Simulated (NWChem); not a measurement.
```
             SMILES           formula       geometry optimised at
-  ----------------  ----------------  --------------------------
A      [OH2]->[CuH]             CuH3O               PBE0/def2-SVP
B  [F][Be][O][SiH3]          BeSiH3OF         PBE-D3(BJ)/def2-SVP
C            F[SeH]              HSeF  B3LYP/6-31G* (spherical d)
D           Cl[Si]N  SiNH2Cl, singlet               PBE0/def2-SVP
```

Task: Rank by dipole moment, lowest first, as NWChem gives it at B3LYP/pcseg-1. Flexible species stand in one conformer each, which need not be the lowest.

Result: B (1.43 D), C (2.13 D), D (3.08 D), A (5.92 D)
